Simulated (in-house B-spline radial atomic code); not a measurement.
Ionisation energies with and without relativity, with size and susceptibility from the Dirac run. Dirac energy differences include first-order Breit, QED and recoil terms. NIST's values go from ground level to ground level; the uncertainty of those that are theory runs from under 0.1 % in few-electron ions to several per cent in heavy many-electron ones. Computed with a B-spline radial code for spherical atoms: non-relativistic Hartree-Fock and Dirac-Hartree-Fock, averages of the configuration (point nuclei without relativity, finite nuclei with it).

Some pairs differ by more than the removed electron.

| ion | configuration | configuration after | ionisation non-relativistic (eV) | ionisation Dirac Breit and QED (eV) | tabulated value (eV) | radius at density 0.001 (bohr) | diamagnetic susceptibility (10⁻⁶ cm³/mol) |
| --- | --- | --- | --- | --- | --- | --- | --- |
| Li+ | 1s2 | 1s1 | 74.46 | 74.45 | 75.6401 | 1.823 | -0.70522 |
| N+ | [He] 2s2 2p2 | [He] 2s2 2p1 | 28.07 | 28.07 | 29.60125 | 2.988 | -6.1989 |
| Ga+ | [Ar] 3d10 4s2 | [Ar] 3d10 4s1 | 18.46 | 18.75 | 20.51514 | 3.826 | -19.706 |
| Se+ | [Ar] 3d10 4s2 4p3 | [Ar] 3d10 4s2 4p2 | 19.52 | 19.52 | 21.196 | 3.919 | -24.765 |
| Pd+ | [Kr] 4d9 | [Kr] 4d8 | 19.02 | 18.65 | 19.43 | 3.589 | -27.908 |
| Hf+ | [Xe] 4f14 5d1 6s2 | [Xe] 4f14 5d2 | 10.32 | 13.58 | 14.61 | 4.676 | -46.43 |
| W+ | [Xe] 4f14 5d4 6s1 | [Xe] 4f14 5d4 | 12.57 | 14.08 | 16.37 | 4.339 | -42.854 |
| Cm+ | [Rn] 5f7 7s2 | [Rn] 5f8 | - | 10.53 | 12.4 | 4.918 | -63.96 |
| Bk+ | [Rn] 5f9 7s1 | [Rn] 5f9 | 9.46 | 11.09 | 11.9 | 4.514 | -56.6 |

Cost: 35 timed runs behind this needed 0.01 to 2.5 s of wall time each (median 0.19 s), on one thread (processor not recorded).
